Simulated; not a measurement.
Reactions of CH$_{9}$NO$_{2}$Si$_{2}$ (`C[SiH2]N[SiH](O)O`).

Program: an electronic-structure code. Geometries: PBE0-D4/def2-TZVP. ΔE: electronic, gas phase. CCSD(T)/CBS is the MP2 limit (def2-TZVPP, def2-QZVPP) plus CCSD(T) − MP2 in def2-TZVPP, frozen cores. This one scheme is used for every species, atoms too. DFT in def2-TZVPP. Open shells (•) are unrestricted, without spin–orbit coupling. Spin–orbit coupling would lower the free atoms: a little for C, O, Si. Bonds to Ge are less sure, by a few kJ/mol each and by 10 to 20 or more in all where they break to atoms, as the def2 sets lack core-valence functions. Scalar relativity is left out up to krypton. One conformer a species, not always the lowest.

```tsv
reaction	CCSD(T)/CBS(def2) (eV)
`C[SiH2]N[SiH](O)O` → `N[SiH](O)O` + `C[SiH]`	3.05
`C[SiH2]N[SiH](O)O` → C• + 9 H• + N• + 2 O• + 2 Si•	58.15
`C[SiH2]N[SiH](O)O` + `NCF` → `C[SiH2]NCF` + `N[SiH](O)O`	0.15
`C[SiH2]N[SiH](O)O` + `[OH][GeH3]` → `[OH][GeH2][SiH](O)O` + `C[SiH2]N`	0.79
`C[SiH2]N[SiH](O)O` + CH₃SH → `CS[SiH](O)O` + `C[SiH2]N`	0.18
`C[SiH2]N[SiH](O)O` + `F[Si](F)(F)F` → `C[SiH2]F` + `O[SiH](O)N[Si](F)(F)F`	?
`C[SiH2]N[SiH](O)O` → `CO[Si](N)(O)[SiH3]`	?
`C[SiH2]N[SiH](O)O` + `CC[Si](F)(F)F` → `CC[SiH2]C` + `O[SiH](O)N[Si](F)(F)F`	-0.11
`C[SiH2]N[SiH](O)O` + `[AlH2][GeH3]` → `O[SiH](O)[AlH2]` + `C[SiH2][NH][GeH3]`	1.34
`C[SiH2]N[SiH](O)O` + H–F → `O[SiH](O)N[SiH2]F` + CH₄	?
```

(1) Fill in the missing values. (Best estimate.)

Largest T1 diagnostic: 0.013, for `O[SiH](O)[AlH2]`.

Answers

(1) Computed: `C[SiH2]N[SiH](O)O` + `F[Si](F)(F)F` → `C[SiH2]F` + `O[SiH](O)N[Si](F)(F)F`: -0.19 eV; `C[SiH2]N[SiH](O)O` → `CO[Si](N)(O)[SiH3]`: +1.72 eV; `C[SiH2]N[SiH](O)O` + H–F → `O[SiH](O)N[SiH2]F` + CH₄: -1.61 eV.

Wall-clock times of runs on species here (2 to 15 atoms): PBE0-D4/def2-TZVPP single point (22 runs), 0.15 to 14 s each on 2 to 4 threads, plus one NVIDIA H100 GPU for 4 of the runs; PBE0-D4/def2-TZVP vibrational analysis (16 runs), 1.2 s to 4.2 min each on 2 to 4 threads, plus one NVIDIA H100 GPU for one of the runs. They ran on various AMD EPYC, Arm Neoverse and Intel Xeon processors (where recorded). Some hosts and some GPUs were shared, and the program was a development build.
